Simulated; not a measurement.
Reactions of BCl2HS, SMILES `SB(Cl)Cl`.

Calculated with an electronic-structure code (gas phase, PBE0-D4/def2-TZVP geometries, no zero-point term in ΔE). CBS: MP2 limit from def2 TZ/QZ plus the TZ coupled-cluster correction, frozen cores. This one scheme is used for every species. Elements past krypton have def2 core potentials. For I, Se outer-core shells are correlated without core-valence functions, which leaves a few kJ/mol of doubt a bond. Scalar relativity is left out up to krypton. One conformer a species, not always the lowest.

(1) Order these by ΔE at CCSD(T)/CBS, lowest first. (Best estimate.)
A. `SB(Cl)Cl` + `O[SiH3]` → `[SiH3]OB(S)Cl` + HCl
B. `SB(Cl)Cl` + `CC` → `CCB(Cl)Cl` + H₂S
C. `SB(Cl)Cl` + HI → `ClB(Cl)I` + H₂S
D. `SB(Cl)Cl` + CH₃OH → `COB(Cl)Cl` + H₂S
E. `SB(Cl)Cl` + `C[SeH]` → `C[Se]B(Cl)Cl` + H₂S

Largest T1 diagnostic: 0.012, for `[SiH3]OB(S)Cl`.

Answers

(1) D (-0.69 eV), A (-0.48 eV), E (-0.07 eV), C (+0.16 eV), B (+0.62 eV).

Wall times of runs on species here: PBE0-D4/def2-TZVP vibrational analysis (13 runs), 1.5 s to 3.8 min each. They ran on 2 to 4 threads of Arm Neoverse V1 or Arm Neoverse V2 (where recorded). Some shared hosts; development build.
